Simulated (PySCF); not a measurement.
The same groups moved round the core (styrene silyl+vinyl). Gas-phase values, no solvent. One relaxed conformer stands for each flexible species; it need not be the lowest. Strings in code marks are SMILES.

All values below come from PBE-D3(BJ)/def2-TZVP // B3LYP-D3(BJ)/def2-SVP in PySCF. Excitations are Tamm–Dancoff values on a coarser integration grid. The basis has no diffuse functions, so Rydberg states are missing or too high.

A: `C=C/C=C/c1ccc([SiH3])cc1` (C–C–C–C torsion 180°, C–C–C–C torsion -2°)
B: `C(=C(\c1ccccc1)[SiH3])/C=C` (C–C–C–C torsion -178°, Si–C–C–C torsion -142°)
C: `c1(ccccc1)/C(=C\C=C)[SiH3]` (C–C–C–C torsion -180°, Si–C–C–C torsion -89°)
D: `C=C/C=C\c1cccc([SiH3])c1` (C–C–C–C torsion -175°, C–C–C–C torsion -146°)
E: `C=C/C([SiH3])=C\c1ccccc1` (C–C–C–Si torsion -18°, C–C–C–C torsion 148°)
F: `C=CC(=C)c1ccccc1[SiH3]` (C–C–C–C torsion -176°, C–C–C–C torsion -110°)

Question: Which member has the lowest T1 excitation (TDA)?

Answer: A (2.39 eV); next is B (2.58 eV).
